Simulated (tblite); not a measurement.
C2H4SSi.
Bonds: C1–C2 (triple), C2–Si3, Si3–S4. Hydrogens: H5 on C1; H6, H7 on Si3; H8 on S4.

Computed with GFN2-xTB (tblite), gas phase: L-BFGS steps from a force-field or distance-geometry start until the largest atomic force falls under 0.01 eV/Å.

Step 1: E = -305.5142 eV
```
atom  x, y, z in Å  |  force x, y, z in eV/Å
C1      2.0930    0.3828   -0.1310    7.861   3.090  -0.459
C2      1.0293   -0.0359   -0.0669   -7.161  -2.949   0.506
Si3    -0.6879   -0.7679    0.0466    0.622   0.299   0.194
S4     -2.0052    0.8450   -0.5740   -0.164   0.448   0.324
H5      3.1034    0.7771   -0.1891   -0.995  -0.350   0.038
H6     -0.9489   -1.1569    1.4373   -0.077   0.109  -0.147
H7     -0.7545   -1.8986   -0.8823   -0.220   0.295   0.023
H8     -1.8202    1.8639    0.3348    0.135  -0.943  -0.479
```

Step 2: E = -305.7520 eV
```
atom  x, y, z in Å  |  force x, y, z in eV/Å
C1      2.1226    0.3945   -0.1327   -0.092  -0.039   0.019
C2      1.0057   -0.0462   -0.0649    0.184  -0.033   0.061
Si3    -0.6863   -0.7679    0.0492    0.151   0.153   0.140
S4     -2.0067    0.8502   -0.5706   -0.165   0.233   0.179
H5      3.0988    0.7756   -0.1889    0.091   0.075  -0.026
H6     -0.9494   -1.1559    1.4354   -0.102   0.087  -0.073
H7     -0.7563   -1.8962   -0.8820   -0.231   0.282   0.018
H8     -1.8194    1.8552    0.3299    0.164  -0.759  -0.316
```

Step 3: E = -305.7673 eV
```
atom  x, y, z in Å  |  force x, y, z in eV/Å
C1      2.1237    0.3949   -0.1326   -0.079  -0.033   0.019
C2      1.0076   -0.0471   -0.0639    0.175  -0.026   0.062
Si3    -0.6842   -0.7661    0.0521    0.088   0.193   0.050
S4     -2.0095    0.8553   -0.5669   -0.159  -0.068  -0.023
H5      3.0994    0.7765   -0.1893    0.102   0.078  -0.028
H6     -0.9510   -1.1543    1.4337   -0.108   0.074  -0.008
H7     -0.7601   -1.8914   -0.8816   -0.224   0.274   0.015
H8     -1.8168    1.8416    0.3238    0.206  -0.492  -0.088
```

Problem. Estimate the geometry and energy of step 4. (The exact step hangs on the optimiser's Hessian estimate; all steps are aligned on step 3, rigid shifts and turns removed.)

Solution. E = -305.7858 eV, largest force 0.654 eV/Å
```
atom  x, y, z in Å  |  force x, y, z in eV/Å
C1      2.1262    0.3957   -0.1321    0.068   0.026   0.012
C2      1.0126   -0.0498   -0.0607    0.127  -0.015   0.064
Si3    -0.6799   -0.7586    0.0567   -0.053   0.186  -0.054
S4     -2.0174    0.8581   -0.5642   -0.159  -0.529  -0.351
H5      3.1023    0.7795   -0.1905    0.056   0.054  -0.025
H6     -0.9560   -1.1503    1.4316   -0.106   0.066   0.064
H7     -0.7710   -1.8779   -0.8807   -0.203   0.247   0.004
H8     -1.8077    1.8128    0.3152    0.269  -0.035   0.288
```

The energy changes by -0.0185 eV. The first-order estimate −F·Δx gives -0.0284 eV and the mean of the old and new forces, exact on a quadratic surface, -0.0184 eV. The step makes an angle of 19° with the force vector and moves no atom by more than 0.031 Å.

The cost below is that of the whole relaxation. The run took 0.11 s on one thread of an Intel Xeon Platinum 8488C, on a shared host.
